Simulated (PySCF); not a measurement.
Species: C3H9AlS.
Bonds: C1–C2, C2–C3, C2–S4, S4–Al5. Hydrogens: H6, H7, H8 on C1; H9 on C2; H10, H11, H12 on C3; H13, H14 on Al5.

Level of theory: PBE0-D3(BJ)/def2-SVP geometry optimisation, gas phase (PySCF 2.14.0).

Q: How far are the bound atoms from Al5?

A: 3 atoms: H14 1.584 Å, H13 1.589 Å, S4 2.173 Å. The nearest atom not counted as bound is H9, at 2.90 Å.

Q: List the angles at Al5.

A: 
```tsv
angle	degrees	distance of the outer atoms (Å)
H13–Al5–H14	124.9	2.81
S4–Al5–H13	118.0	3.24
S4–Al5–H14	117.1	3.22
```

Q: What is the shape at Al5?

A: Planar: angles 124.9°, 118.0° and 117.1°, sum 360.0°, 0.00 Å off the plane of its three neighbours.

Q: What are the other bond lengths?

A: C1–C2, C2–C3 1.519 Å; C2–S4 1.856 Å; C1–H6 and 5 like bonds 1.101 Å; C2–H9 1.102 Å.

Q: Give some angles away from the centre.

A: C1–C2–C3 112.7°, C1–C2–S4 108.4°, C3–C2–S4 109.8°, C2–S4–Al5 102.6°.

Q: What are the rotational constants (commonest isotopes, rigid rotor)?

A: A = 5374, B = 1689, C = 1558 MHz: a near-prolate asymmetric top.

Point group: C1 (no symmetry element, even within 0.4 Å). Charge 0, singlet. Whether it is a minimum is left open (no frequencies).

Hardware: an Arm Neoverse V1 with one thread, no GPU, shared host. Cost: 80 s wall, 0.52 GiB resident at most. This is the geometry optimisation.

Shape of the structure used: `[CH3:1][CH:2]([CH3:3])[S:4][AlH2:5]`: C1–C2–S4–Al5 134°.

One conformer stands for the species.
